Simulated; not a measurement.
A set of 12 reactions (group exchange), with CCSD(T)/CBS values in kJ/mol:

| reaction | ΔE |
| --- | --- |
| `CCB(O)BCl` + `SC1CO1` → `CCB(O)S` + `ClBC1CO1` | -155.3 |
| `O=C[SiH](O)O` + `C[SiH](S)Cl` → `C[Si](S)(Cl)C=O` + `O[SiH2]O` | 1.4 |
| `C[CH](C)[Sn][F]` + `CCC` → `C[CH](C)[Sn][CH](C)C` + H–F | 142.2 |
| `[CH3][Sn]([F])([F])[F]` + `C=C([SeH])CN` → `[F][Sn]([F])([F])[SeH]` + `C=C(C)CN` | -67.6 |
| `[AlH2][CH](S)O[SiH3]` + GeH₄ → `[AlH2][CH](S)[GeH3]` + `O[SiH3]` | -71.4 |
| `Cl[BH][SbH2]` + `CC` → `C[CH2][SbH2]` + `BCl` | 34.5 |
| `C[SiH2]OB(N)F` + `FC(F)F` → `NB(F)F` + `C[SiH2]OC(F)F` | -17.1 |
| `C[SiH2][NH][AlH2]` + `CC(O)O` → `C[SiH2]C(O)O` + `C[NH][AlH2]` | 150.3 |
| `C[N](C)[AlH2]` + `[BH2][GeH2][CH3]` → `[CH3][GeH2][BH][AlH2]` + `CNC` | 112.4 |
| `CCO` + `CCCCCS` → `CCCCCCCS` + H₂O | -46.4 |
| `CCC(C)C` + `CC[Si]C` → `CC[Si]CC` + `CC(C)C` | 11.8 |
| `[OH][Ga]([OH])[Cl]` + `C=CCC(C)C` → `C[CH](C)[Ga]([OH])[OH]` + `C=CCCl` | 150.3 |

Gas-phase electronic energies from the program, PBE0-D4/def2-TZVP geometries. CCSD(T)/CBS is the MP2 limit (def2-TZVPP, def2-QZVPP) plus CCSD(T) − MP2 in def2-TZVPP, frozen cores. This one scheme is used for every species. DFT in def2-TZVPP. B3LYP here is the variant with VWN-RPA as its local correlation; programs differ in this. Elements past krypton have def2 core potentials. For Ga, Ge, Sb, Se, Sn outer-core shells are correlated without core-valence functions, which leaves a few kJ/mol of doubt a bond. Scalar relativity is left out up to krypton. One conformer a species, not always the lowest. Close contacts that the SMILES don't draw, and that count in the energies: S···Al 2.50 Å in `[AlH2][CH](S)O[SiH3]`.

(1) Give the mean, mean absolute and largest difference (level minus CCSD(T)/CBS, kJ/mol) for: PBE0-D4, B3LYP-D4, ωB97M-V, PBE, r2SCAN, B3LYP, HF/def2-TZVPP, MP2/def2-TZVPP, CCSD(T)/def2-TZVPP, HF/def2-QZVPP, MP2/def2-QZVPP, SCS-MP2/def2-QZVPP, HF/CBS(def2), CCSD/CBS(def2). (Estimate.)

The largest T1 diagnostic in the set is 0.015, for `Cl[BH][SbH2]` (customary mark 0.02).

CCSD(T)/CBS is a level of theory with its own doubt, and the functionals carry their triple-zeta basis error, so these figures describe this set and don't rank the functionals.

Answers

(1) The program gave:
```tsv
level	mean	mean absolute	largest
PBE0-D4	1.3	5.7	16.5
B3LYP-D4	2.8	6.0	20.0
ωB97M-V	3.0	4.7	14.7
PBE	3.0	10.6	25.4
r2SCAN	4.9	7.6	25.2
B3LYP	5.3	8.9	38.1
HF/def2-TZVPP	7.1	11.6	42.2
MP2/def2-TZVPP	0.5	6.1	11.8
CCSD(T)/def2-TZVPP	1.6	2.9	8.6
HF/def2-QZVPP	7.4	11.9	45.2
MP2/def2-QZVPP	-0.4	5.4	11.4
SCS-MP2/def2-QZVPP	1.3	3.6	9.7
HF/CBS(def2)	7.4	11.9	45.6
CCSD/CBS(def2)	0.4	1.9	5.9
```

Wall times of runs on species here (2 to 24 atoms): PBE0-D4/def2-TZVPP single point (48 runs), 0.15 to 21 s each on 2 to 4 threads, plus one NVIDIA H100 GPU for 7 of the runs; wB97M-V/def2-TZVPP single point (48 runs), 0.55 to 19 s each on 2 to 4 threads, plus one NVIDIA H100 GPU for 7 of the runs; PBE0-D4/def2-TZVP relaxation (48 runs), 0.76 s to 1.8 min each on 2 to 4 threads, plus one NVIDIA H100 GPU for 7 of the runs; PBE0-D4/def2-TZVP vibrational analysis (33 runs), 0.8 s to 5.2 min each on 2 to 4 threads. They ran on various AMD EPYC, Arm Neoverse and Intel Xeon processors (where recorded). Some hosts and some GPUs were shared with other jobs. The program was a development build.
